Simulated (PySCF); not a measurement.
HgI, doublet, geometry from GFN2-xTB (such geometries of metal compounds can be far from the true shape) (the spin is typed, not shown lowest) (core potentials on Hg, I).

Here is a job for PySCF.
```python
from pyscf import gto, scf, dft

mol = gto.M(
    atom='''
Hg   -0.000000   -0.000000   -1.184662
I     0.000000    0.000000    1.788169
''',
    basis='def2-sv(p)',
    ecp={'Hg': 'def2-sv(p)', 'I': 'def2-sv(p)'},
    charge=0,
    spin=1,
    verbose=4,
)

mf = dft.UKS(mol)
mf.xc = 'r2scan'
mf.kernel()
```

Q: What <S^2> does PySCF with R2SCAN/def2-SV(P) give?

A: 0.756

Q: Estimate the number of basis functions that R2SCAN/def2-SV(P) returns for this input.

A: 51

Q: Give the HOMO energy at the level R2SCAN/def2-SV(P).

A: -6.39 eV

These values belong to the state on which the SCF converged, which isn't shown to be the lowest.
